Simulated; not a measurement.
`N/C=[CH]/[AlH][F]` and `N/C=C\[SiH2]I` differ in one atom or group (the configuration at the double bond changes too).

PBE0-D4/def2-TZVP geometries, multiplicity 1. Each molecule was computed in one conformer, which needn't be the lowest.

Elements past krypton have def2 core potentials.  Spin–orbit coupling is left out; it splits and shifts lone-pair levels of the heavy atoms by tenths of an eV.

```csv
property,`N/C=[CH]/[AlH][F]`
size of the dipole moment (ωB97M-V/def2-TZVPP) / D,3.91
HOMO energy (ωB97M-V/def2-TZVPP) / eV,-8.51
size of the dipole moment (B3LYP/def2-TZVPP) / D,4.04
HOMO–LUMO gap (PBE0/def2-TZVPP) / eV,5.71
HOMO–LUMO gap (PBE/def2-TZVPP) / eV,3.86
HOMO–LUMO gap (B3LYP/def2-TZVPP) / eV,5.28
```

Give the same properties after the change, and the shifts. (An estimate is asked.)

The program gave:
```
                                          property  `N/C=C\[SiH2]I`  shift
size of the dipole moment (ωB97M-V/def2-TZVPP) / D             2.85  -1.06
             HOMO energy (ωB97M-V/def2-TZVPP) / eV            -8.64  -0.13
  size of the dipole moment (B3LYP/def2-TZVPP) / D             2.82  -1.22
              HOMO–LUMO gap (PBE0/def2-TZVPP) / eV             5.76   0.05
               HOMO–LUMO gap (PBE/def2-TZVPP) / eV             3.85  -0.01
             HOMO–LUMO gap (B3LYP/def2-TZVPP) / eV             5.36   0.08
```

With PBE0 the HOMO falls by 0.12 eV and the LUMO falls by 0.06 eV, so the gap widens by about 0.06 eV. PBE moves the HOMO by -0.09 eV and ωB97M-V by -0.13 eV. Dipoles are sizes alone; their direction can turn.

B3LYP here is the variant with VWN-RPA as its local correlation; programs differ in this.

Positive LUMOs are unbound, so they and the gaps depend on the basis.

Wall-clock times of runs on species here (10 to 11 atoms): PBE0-D4/def2-TZVPP single point (2 runs), 2.3 to 4.7 s each; B97M-V/def2-TZVPP single point, 6.5 s; wB97M-V/def2-TZVPP single point (2 runs), 9 to 17 s each; PBE0-D4/def2-TZVP relaxation (2 runs), 30 to 45 s each; PBE0-D4/def2-TZVP vibrational analysis, 1.8 min. They ran on 4 threads of Arm Neoverse V1 or Arm Neoverse V2. The hosts were shared, and the program was a development build.
